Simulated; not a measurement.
Cost and result up the ladder for B(SeMe2)H3 (C2H9BSe) (13 atoms). The state is a singlet with charge 0. Geometry: PBE0-D4/def2-SVP.

```xyz
13

B     0.2092   -1.0143    1.5104
Se    0.7389    0.5441    0.2540
C    -0.9693    1.4106   -0.0094
C     0.8331   -0.3630   -1.4509
H    -1.7241    0.6448   -0.2315
H    -0.8976    2.1508   -0.8170
H    -1.2204    1.9095    0.9356
H    -0.0580   -0.9941   -1.5656
H     0.9152    0.3689   -2.2650
H     1.7295   -0.9961   -1.4238
H    -0.0415   -0.4362    2.5569
H     1.2304   -1.6837    1.5466
H    -0.7453   -1.5412    0.9596
```

The program on 4 threads of Arm Neoverse V2 on a shared host. Times are rough, and most runs start from the orbitals of an earlier one. ωB97M-V/def2-TZVP serves as the yardstick here, not as an exact answer. Differences are given only for rows in sets of like size (and for xTB, whose basis is part of the method), since another set adds its own error. Binding counts from free atoms at the same level (B doublet, Se triplet, C triplet, H doublet; other spins of the atoms weren't run), without zero-point energy or a counterpoise term.

The 6-31G sets use Cartesian d functions. LC-ωPBE has ω = 0.4 bohr⁻¹.

```tsv
level	functions	wall time
HF/6-31G	74	0.4 s
PBE-D4/def2-SVP	119	1.1 s
PBE0-D4/def2-SVP	119	1.2 s
revPBE-D4/def2-TZVP	195	1.7 s
BLYP-D4/def2-TZVP	195	1.9 s
LC-ωPBE/def2-TZVP	195	2.2 s
PBE0-D4/def2-TZVP	195	2.4 s
BHLYP-D4/def2-TZVP	195	2.5 s
PBE-D4/def2-TZVPD	249	2.9 s
r2SCAN-D4/def2-TZVP	195	3.6 s
PBE0-D4/def2-TZVPD	249	3.8 s
r2SCAN-D4/def2-TZVPD	249	6 s
B97M-V/def2-TZVP	195	8 s
ωB97M-V/def2-TZVP	195	8 s
```

(1) Estimate what each level gives for the binding energy per atom (eV).

Answers

(1) 
| level | binding energy per atom (eV) | difference from ωB97M-V/def2-TZVP (eV) |
| --- | --- | --- |
| HF/6-31G | 2.54 | – |
| PBE-D4/def2-SVP | 3.59 | – |
| PBE0-D4/def2-SVP | 3.56 | – |
| revPBE-D4/def2-TZVP | 3.51 | -0.02 |
| BLYP-D4/def2-TZVP | 3.51 | -0.01 |
| LC-ωPBE/def2-TZVP | 3.50 | -0.03 |
| PBE0-D4/def2-TZVP | 3.54 | 0.01 |
| BHLYP-D4/def2-TZVP | 3.46 | -0.06 |
| PBE-D4/def2-TZVPD | 3.58 | 0.05 |
| r2SCAN-D4/def2-TZVP | 3.54 | 0.02 |
| PBE0-D4/def2-TZVPD | 3.54 | 0.01 |
| r2SCAN-D4/def2-TZVPD | 3.54 | 0.02 |
| B97M-V/def2-TZVP | 3.53 | 0.01 |
| ωB97M-V/def2-TZVP | 3.53 | 0.00 |
